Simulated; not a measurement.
The nuclear charge of the dubnium ion Db2+ is varied continuously with 103 electrons held in [Rn] 5f14 6d2 7s1. Calculated with a radial shooting solver on a logarithmic mesh with Libxc functionals: scalar-relativistic Kohn-Sham, r2SCAN, spin-polarised, spherical densities, finite nucleus; open shells are filled with parallel spins first (spin-orbit coupling, left out, can overturn this in heavy ions); meta-GGA in the generalised Kohn-Sham scheme; Fermi nuclear charge, rms radius 5.96 fm (estimated from 0.836 A^(1/3) + 0.57 fm). By the Hellmann-Feynman theorem dE/dZ = E(electron-nucleus)/Z, the electronic potential at the nucleus (averaged over a nucleus of fixed radius). The scalar-relativistic energy here is not variational (the density holds large components alone), so the two differ by a part that grows with Z.

Z = 104: E (hartree) -38465.2735; E(electron-nucleus)/Z (hartree) -961.478; HOMO 6d; e(HOMO) (eV) -9.310; <r> HOMO (bohr) 2.489
Z = 104.1: E (hartree) -38563.1591; E(electron-nucleus)/Z (hartree) -963.220; HOMO 6d; e(HOMO) (eV) -10.245; <r> HOMO (bohr) 2.444
Z = 104.2: E (hartree) -38661.2259; E(electron-nucleus)/Z (hartree) -964.964; HOMO 6d; e(HOMO) (eV) -11.203; <r> HOMO (bohr) 2.403
Z = 104.3: E (hartree) -38759.4742; E(electron-nucleus)/Z (hartree) -966.711; HOMO 6d; e(HOMO) (eV) -12.182; <r> HOMO (bohr) 2.364
Z = 104.4: E (hartree) -38857.9043; E(electron-nucleus)/Z (hartree) -968.460; HOMO 6d; e(HOMO) (eV) -13.182; <r> HOMO (bohr) 2.328
Z = 104.5: E (hartree) -38956.5165; E(electron-nucleus)/Z (hartree) -970.212; HOMO 6d; e(HOMO) (eV) -14.203; <r> HOMO (bohr) 2.295
Z = 104.6: E (hartree) -39055.3111; E(electron-nucleus)/Z (hartree) -971.968; HOMO 6d; e(HOMO) (eV) -15.243; <r> HOMO (bohr) 2.263
Z = 104.7: E (hartree) -39154.2884; E(electron-nucleus)/Z (hartree) -973.725; HOMO 6d; e(HOMO) (eV) -16.303; <r> HOMO (bohr) 2.232
Z = 104.8: E (hartree) -39253.4487; E(electron-nucleus)/Z (hartree) -975.486; HOMO 6d; e(HOMO) (eV) -17.380; <r> HOMO (bohr) 2.204
Z = 104.9: E (hartree) -39352.7923; E(electron-nucleus)/Z (hartree) -977.250; HOMO 6d; e(HOMO) (eV) -18.476; <r> HOMO (bohr) 2.177
Z = 105: E (hartree) -39452.3195; E(electron-nucleus)/Z (hartree) -979.016; HOMO 6d; e(HOMO) (eV) -19.589; <r> HOMO (bohr) 2.151
Z = 105.1: E (hartree) -39552.0307; E(electron-nucleus)/Z (hartree) -980.786; HOMO 6d; e(HOMO) (eV) -20.719; <r> HOMO (bohr) 2.126
Z = 105.2: E (hartree) -39651.9262; E(electron-nucleus)/Z (hartree) -982.558; HOMO 6d; e(HOMO) (eV) -21.866; <r> HOMO (bohr) 2.102
Z = 105.3: E (hartree) -39752.0063; E(electron-nucleus)/Z (hartree) -984.334; HOMO 6d; e(HOMO) (eV) -23.029; <r> HOMO (bohr) 2.080
Z = 105.4: E (hartree) -39852.2714; E(electron-nucleus)/Z (hartree) -986.113; HOMO 6d; e(HOMO) (eV) -24.207; <r> HOMO (bohr) 2.058
Z = 105.5: E (hartree) -39952.7217; E(electron-nucleus)/Z (hartree) -987.894; HOMO 6d; e(HOMO) (eV) -25.402; <r> HOMO (bohr) 2.037
Z = 105.6: E (hartree) -40053.3577; E(electron-nucleus)/Z (hartree) -989.679; HOMO 6d; e(HOMO) (eV) -26.612; <r> HOMO (bohr) 2.017
Z = 105.7: E (hartree) -40154.1796; E(electron-nucleus)/Z (hartree) -991.467; HOMO 6d; e(HOMO) (eV) -27.837; <r> HOMO (bohr) 1.998
Z = 105.8: E (hartree) -40255.1878; E(electron-nucleus)/Z (hartree) -993.258; HOMO 6d; e(HOMO) (eV) -29.077; <r> HOMO (bohr) 1.979
Z = 105.9: E (hartree) -40356.3826; E(electron-nucleus)/Z (hartree) -995.053; HOMO 6d; e(HOMO) (eV) -30.331; <r> HOMO (bohr) 1.961
Z = 106: E (hartree) -40457.7645; E(electron-nucleus)/Z (hartree) -996.850; HOMO 6d; e(HOMO) (eV) -31.600; <r> HOMO (bohr) 1.943

The central difference of E at Z = 105 is -996.192 hartree, to compare with the third column; the second derivative is -18.4 hartree.

Time and hardware: 21 timed runs behind this needed 0.29 to 0.33 s of wall time each (median 0.33 s), on one thread (processor not recorded).
